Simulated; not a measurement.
A set of 12 reactions (ligand exchange), with CCSD(T)/CBS values in kJ/mol:

```csv
reaction,ΔE
`C[O][AlH][GeH3]` + `NC=O` → `O=C[NH][GeH3]` + `C[O][AlH2]`,15.3
`BO[C](=O)[GeH3]` + `CCCO` → `BOCCC` + `O=[C](O)[GeH3]`,-43.7
`[CH3][AlH][GeH3]` + `O[SiH2]S` → `O[SiH2][S][GeH3]` + `[CH3][AlH2]`,-15.4
`[CH3][AlH][GeH3]` + `N[SiH](F)F` → `F[SiH](F)[NH][GeH3]` + `[CH3][AlH2]`,22.0
`BCC(B)C` + `N[SiH](F)F` → `BN[SiH](F)F` + `BC(C)C`,-112.3
`C[CH2][Al]([NH2])[F]` + HBr → `[NH2][Al]([F])[Br]` + `CC`,-171.8
`C[SiH2][AlH][OH]` + `S[SiH](Cl)Cl` → `C[SiH2]S[SiH](Cl)Cl` + `[OH][AlH2]`,-73.2
`N[SiH]([SiH3])[SiH3]` + HBr → `N[SiH]([SiH3])Br` + SiH₄,-113.2
`BCSBO` + NH₃ → `NBO` + `BCS`,-8.7
`C=C=C(N)[SiH3]` + `OB(O[SiH3])O[SiH3]` → `[SiH3]OB(O[SiH3])O[SiH3]` + `C=C=CN`,-96.5
`FB(F)C1CO1` + CH₃NH₂ → `CNB(F)F` + `C1CO1`,-112.7
`O=C[SiH](Cl)O[SiH3]` + H–F → `F[SiH](Cl)O[SiH3]` + `C=O`,-166.3
```

Program: an electronic-structure code. Geometries: PBE0-D4/def2-TZVP. ΔE: electronic, gas phase. CCSD(T)/CBS adds triple-zeta CCSD(T) − MP2 to the extrapolated MP2 energy (def2 sets, frozen cores). This one scheme is used for every species. Functionals use def2-TZVPP. B3LYP here is the variant with VWN-RPA as its local correlation; programs differ in this. For Br, Ge outer-core shells are correlated without core-valence functions, which leaves a few kJ/mol of doubt a bond. Scalar relativity is left out up to krypton. One conformer a species, not always the lowest. Close contacts that the SMILES don't draw, and that count in the energies: S···B 2.14 Å in `BCSBO`.

Give the mean, mean absolute and largest difference (level minus CCSD(T)/CBS, kJ/mol) for: PBE-D4, r2SCAN-D4, PBE0-D4, B3LYP-D4, ωB97X-V, ωB97M-V, PBE, r2SCAN, B3LYP, HF/def2-TZVPP, HF/def2-QZVPP, SCS-MP2/def2-QZVPP, HF/CBS(def2), CCSD/CBS(def2). (Best estimate.)

The program gave:
| level | mean | mean absolute | largest |
| --- | --- | --- | --- |
| PBE-D4 | 11.2 | 12.6 | 17.5 |
| r2SCAN-D4 | 2.8 | 4.6 | 9.3 |
| PBE0-D4 | 6.5 | 7.5 | 13.8 |
| B3LYP-D4 | -1.8 | 3.6 | -14.5 |
| ωB97X-V | -1.6 | 2.8 | -9.1 |
| ωB97M-V | -1.5 | 2.7 | -5.3 |
| PBE | 11.0 | 12.4 | 21.6 |
| r2SCAN | 2.7 | 5.0 | 8.6 |
| B3LYP | -2.1 | 8.0 | -19.6 |
| HF/def2-TZVPP | -20.1 | 21.8 | -59.8 |
| HF/def2-QZVPP | -20.6 | 22.3 | -59.2 |
| SCS-MP2/def2-QZVPP | -6.4 | 6.4 | -11.2 |
| HF/CBS(def2) | -20.7 | 22.3 | -59.1 |
| CCSD/CBS(def2) | -2.6 | 3.3 | -11.3 |

The largest T1 diagnostic in the set is 0.016, for `NC=O` (customary mark 0.02).

CCSD(T)/CBS is a level of theory with its own doubt, and the functionals carry their triple-zeta basis error, so these figures describe this set and don't rank the functionals.

Wall-clock times of runs on species here (2 to 16 atoms): PBE-D4/def2-TZVPP single point (44 runs), 0.2 to 5.5 s each on 2 to 4 threads, plus one NVIDIA H100 GPU for 3 of the runs; wB97X-V/def2-TZVPP single point (44 runs), 0.4 to 15 s each on 2 to 4 threads, plus one NVIDIA H100 GPU for 3 of the runs; wB97M-V/def2-TZVPP single point (44 runs), 0.55 to 21 s each on 2 to 4 threads, plus one NVIDIA H100 GPU for 3 of the runs; PBE0-D4/def2-TZVP vibrational analysis (35 runs), 1.2 s to 5.3 min each on 2 to 4 threads, plus one NVIDIA H100 GPU for one of the runs. They ran on various AMD EPYC, Arm Neoverse and Intel Xeon processors (where recorded). Some hosts and some GPUs were shared with other jobs. The program was a development build.
